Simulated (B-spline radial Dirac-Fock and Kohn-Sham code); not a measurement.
Compton profile of Cf²⁵⁺

System: californium as Cf²⁵⁺ in the configuration [Xe] 4f14 5d5.

These are calculated numbers from a radial finite-basis atomic code; the model is the impulse approximation on Dirac-Fock densities. pz is in atomic units of momentum; subshell profiles are per electron, for a selection of subshells; open shells are spread over both j values by their weights.

| pz | J total | J 2p1/2 | J 3p3/2 | J 5d3/2 | J 5d5/2 |
| --- | --- | --- | --- | --- | --- |
| 0 | 4.140 | 0.0115 | 0.0350 | 0.107 | 0.110 |
| 0.3 | 4.132 | 0.0115 | 0.0350 | 0.107 | 0.110 |
| 0.4 | 4.125 | 0.0115 | 0.0350 | 0.107 | 0.110 |
| 0.5 | 4.116 | 0.0115 | 0.0350 | 0.107 | 0.110 |
| 0.6 | 4.105 | 0.0115 | 0.0350 | 0.107 | 0.110 |
| 0.8 | 4.078 | 0.0115 | 0.0350 | 0.107 | 0.110 |
| 1 | 4.041 | 0.0115 | 0.0350 | 0.107 | 0.110 |
| 1.2 | 3.996 | 0.0115 | 0.0350 | 0.107 | 0.109 |
| 1.4 | 3.941 | 0.0115 | 0.0350 | 0.107 | 0.109 |
| 1.6 | 3.877 | 0.0115 | 0.0350 | 0.106 | 0.108 |
| 1.8 | 3.803 | 0.0115 | 0.0349 | 0.105 | 0.107 |
| 2 | 3.720 | 0.0115 | 0.0349 | 0.104 | 0.106 |
| 2.5 | 3.481 | 0.0115 | 0.0349 | 0.0973 | 0.0985 |
| 3 | 3.213 | 0.0115 | 0.0348 | 0.0865 | 0.0866 |
| 4 | 2.695 | 0.0115 | 0.0344 | 0.0558 | 0.0539 |
| 5 | 2.301 | 0.0115 | 0.0337 | 0.0278 | 0.0258 |
| 7 | 1.785 | 0.0115 | 0.0310 | 0.00766 | 0.00769 |
| 10 | 1.163 | 0.0114 | 0.0239 | 0.00618 | 0.00612 |
| 15 | 0.5882 | 0.0110 | 0.0109 | 0.00121 | 0.00107 |
| 20 | 0.3407 | 0.0103 | 0.00373 | 0.000530 | 0.000562 |
| 30 | 0.1397 | 0.00791 | 0.00153 | 0.000346 | 0.000329 |
| 40 | 0.06834 | 0.00536 | 0.00133 | 0.000117 | 0.000101 |
| 60 | 0.02282 | 0.00208 | 0.000447 | 1.19e-05 | 8.66e-06 |
| 100 | 0.005620 | 0.000338 | 3.81e-05 | < 1e-6 | < 1e-6 |

J(0) = 4.140. The 5p3/2 subshell gives the largest part, 13 %.

Mean momentum ⟨p⟩ by subshell (a.u.): 1s1/2 127, 2s1/2 44.9, 2p1/2 57.8, 2p3/2 44.5, 3s1/2 22.0, 3p1/2 26.1, 3p3/2 22.1, 3d3/2 26.6, 3d5/2 25.4, 4s1/2 11.9, 4p1/2 13.4, 4p3/2 11.8, 4d3/2 13.3, 4d5/2 12.8, 4f5/2 14.2, 4f7/2 14.0, 5s1/2 6.49, 5p1/2 7.06, 5p3/2 6.42, 5d3/2 6.89, 5d5/2 6.72.
